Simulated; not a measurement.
Reactions of CH$_{6}$BClSi, SMILES `C[SiH2]BCl`.

Isolated molecules relaxed with PBE0-D4/def2-TZVP; ΔE leaves out vibrations. CCSD(T)/CBS adds triple-zeta CCSD(T) − MP2 to the extrapolated MP2 energy (def2 sets, frozen cores). This one scheme is used for every species. For Ga, Se outer-core shells are correlated without core-valence functions, which leaves a few kJ/mol of doubt a bond. Scalar relativity is left out up to krypton. One conformer a species, not always the lowest.

**Question.** Order these by ΔE at CCSD(T)/CBS, lowest first. (An estimate is asked.)
A. `C[SiH2]BCl` + `C[SeH]` → `C[Se]BCl` + `C[SiH3]`
B. `C[SiH2]BCl` + `[Cl][GaH2]` → `C[SiH2][GaH][Cl]` + `BCl`
C. `C[SiH2]BCl` + CH₃NH₂ → `CNBCl` + `C[SiH3]`

**Answer.** C (-168.2 kJ/mol), A (-104.5 kJ/mol), B (-38.4 kJ/mol).

Largest T1 diagnostic: 0.012, for `C[SiH2]BCl`.

Wall-clock times of runs on species here: PBE0-D4/def2-TZVP vibrational analysis (9 runs), 3.1 s to 4.2 min each. They ran on 2 to 4 threads of various Arm Neoverse and Intel Xeon processors (where recorded). Some shared hosts; development build.
